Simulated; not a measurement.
The same redistribution along the group B, Al, Ga, In.

Calculated with an electronic-structure code (gas phase, PBE0-D4/def2-TZVP geometries, no zero-point term in ΔE). CCSD(T)/CBS adds triple-zeta CCSD(T) − MP2 to the extrapolated MP2 energy (def2 sets, frozen cores). This one scheme is used for every species. def2 core potentials past Kr. For Ga, In outer-core shells are correlated without core-valence functions, which leaves a few kJ/mol of doubt a bond. Scalar relativity is left out up to krypton. Each species was taken in one conformer, which may not be the lowest.

Q: Order these by ΔE at CCSD(T)/CBS, lowest first. (Best estimate.)
A. `F[SiH2][GaH2]` + `CC[SiH](O)O` → `O[SiH](O)C[SiH2]F` + `[CH3][GaH2]`
B. `B[SiH2]F` + `CC[SiH](O)O` → `O[SiH](O)C[SiH2]F` + `BC`
C. `F[SiH2][AlH2]` + `CC[SiH](O)O` → `O[SiH](O)C[SiH2]F` + `[CH3][AlH2]`
D. `F[SiH2][InH2]` + `CC[SiH](O)O` → `O[SiH](O)C[SiH2]F` + `[CH3][InH2]`

A: B (-1.10 eV), C (-0.89 eV), A (-0.67 eV), D (-0.44 eV).

Largest T1 diagnostic: 0.014, for `F[SiH2][InH2]`.

Wall-clock times of runs on species here: PBE0-D4/def2-TZVP vibrational analysis (9 runs), 31 s to 3.3 min each. They ran on 2 to 4 threads of various Arm Neoverse and Intel Xeon processors (where recorded). Some shared hosts; development build.
